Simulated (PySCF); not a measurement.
Job file and geometry (Å, from PBE0-D3(BJ)/def2-SVP) of an NMR shielding run on Ta(NH)(OSiH3)3, H10NO3Si3Ta, GIAO B3LYP/pcSseg-1 Ta:def2-TZVP NMR shielding, core potentials past Kr, else non-relativistic, gas phase (PySCF 2.14.0, density-fitted response routines); density fitting, a coarse starting grid and PySCF grid level 2 are the driver's defaults:

```
$ OMP_NUM_THREADS=1 python probes_run.py task.json out

{"job": {"kind": "nmr", "xc": "B3LYP", "basis": {"default": "pcSseg-1", "Ta": "def2-TZVP"}, "pop": false}, "charge": 0, "multiplicity": 1}
Ta    -0.016370    -0.022761     0.089461
N      0.329629    -0.234014     1.812181
H      0.532816    -0.349288     2.796400
O      1.386008    -0.847928    -0.918716
Si     2.852029    -1.627123    -1.073986
H      2.944872    -2.742301    -0.085910
H      3.962296    -0.658499    -0.833367
H      2.962257    -2.174305    -2.457001
O     -0.090906     1.851157    -0.285851
Si     0.024416     3.482149     0.036467
H      0.219350     3.702314     1.500179
H     -1.229409     4.156724    -0.408926
H      1.184969     4.047572    -0.712074
O     -1.696610    -0.856986    -0.285523
Si    -3.052196    -1.732393     0.135921
H     -3.107890    -1.904985     1.617966
H     -2.994396    -3.070725    -0.521317
H     -4.267195    -1.001699    -0.328177
```

Q: What does the program print?

A: 
```
coarse grid: 73496 points
cycle   1  E = -1211.8390141171  dE = -2.025e+01  |g| = 1.511e+00  |ddm| = 9.009e+00
cycle   2  E = -1210.4685546390  dE =  1.370e+00  |g| = 2.980e+00  |ddm| = 3.908e+00
cycle   3  E = -1212.2716422635  dE = -1.803e+00  |g| = 4.095e-01  |ddm| = 3.060e+00
cycle   4  E = -1212.2829959656  dE = -1.135e-02  |g| = 3.336e-01  |ddm| = 4.112e-01
cycle   5  E = -1212.3034826531  dE = -2.049e-02  |g| = 1.262e-01  |ddm| = 2.304e-01
cycle   6  E = -1212.3070251464  dE = -3.542e-03  |g| = 1.719e-02  |ddm| = 8.915e-02
cycle   7  E = -1212.3071007302  dE = -7.558e-05  |g| = 3.780e-03  |ddm| = 1.622e-02
cycle   8  E = -1212.3071035200  dE = -2.790e-06  |g| = 5.778e-04  |ddm| = 2.972e-03
final grid: 149672 points
cycle   9  E = -1212.3071893251  dE =  1.325e-07  |g| = 1.185e-03  |ddm| = 1.797e-03
cycle  10  E = -1212.3071879982  dE =  1.327e-06  |g| = 2.810e-03  |ddm| = 2.282e-03
cycle  11  E = -1212.3071895837  dE = -1.585e-06  |g| = 3.425e-04  |ddm| = 1.628e-03
cycle  12  E = -1212.3071896072  dE = -2.351e-08  |g| = 6.333e-05  |ddm| = 2.118e-04
cycle  13  E = -1212.3071896081  dE = -8.597e-10  |g| = 1.216e-05  |ddm| = 5.328e-05
converged SCF energy = -1212.3071896081

GIAO shielding tensors (ppm)
atom      isotropic    diamagn.    paramagn.     s11        s22        s33       span
  0 Ta         nan         nan         nan        nan        nan        nan        nan
  1 N      -35.242     321.844    -357.085   -149.675   -147.801    191.751    341.427
  2 H       27.641      33.178      -5.537     23.330     23.427     36.166     12.837
  3 O      142.091     400.338    -258.247    -12.292    202.076    236.489    248.782
  4 Si     372.046     878.187    -506.141    321.806    338.197    456.135    134.329
  5 H       26.230      28.714      -2.484     23.457     25.133     30.100      6.643
  6 H       26.325      28.651      -2.326     23.337     25.185     30.454      7.117
  7 H       26.492      27.953      -1.461     23.579     24.917     30.979      7.400
  8 O      139.265     400.436    -261.171     -6.120    194.020    229.894    236.014
  9 Si     369.999     878.283    -508.284    316.729    336.179    457.088    140.359
 10 H       26.169      28.780      -2.612     23.586     25.047     29.873      6.287
 11 H       26.413      28.154      -1.741     23.459     24.960     30.819      7.359
 12 H       26.384      28.346      -1.962     23.419     25.035     30.698      7.280
 13 O      136.807     400.397    -263.590    -16.251    194.164    232.509    248.759
 14 Si     368.706     878.166    -509.460    313.386    335.837    456.894    143.508
 15 H       26.147      28.749      -2.602     23.584     25.104     29.753      6.169
 16 H       26.378      28.227      -1.849     23.419     25.005     30.711      7.292
 17 H       26.410      28.077      -1.668     23.475     24.934     30.820      7.344
```

Q: Turn these shieldings into chemical shifts. Shifts are taken against calculated references (same method and geometry level): NH3 for 15N (σref 263.54); 1H (σref 31.38), 29Si (σref 337.86) against TMS; 17O (σref 334.04) vs H2O.

A: Averaging equivalent atoms: N 1: 298.8; H 5/6/7/10/11/12/15/16/17: 5.06; H 2: 3.74; O 3/8/13: 194.7; Si 4/9/14: -32.4 ppm. No reference was computed at this level for Ta. Experimental scales use liquid or dissolved standards, which lie at an offset from isolated NH3 (liquid NH3: subtract about 20 ppm) and H2O (liquid H2O: subtract about 36 ppm). Unscaled 15N shifts of sp2 nitrogen come out 20 to 40 ppm too high even then.

Ta is described by an effective core potential, so it has no shielding of its own here; spin–orbit effects on the atoms bonded to it, which can be large, are absent, and the values of these neighbours are rough.

Size and cost of the density-fitted run: 230 basis functions, 2.1 min wall time (98 s CPU) on 1 thread of an AMD EPYC, shared host; peak memory 1.3 GiB.
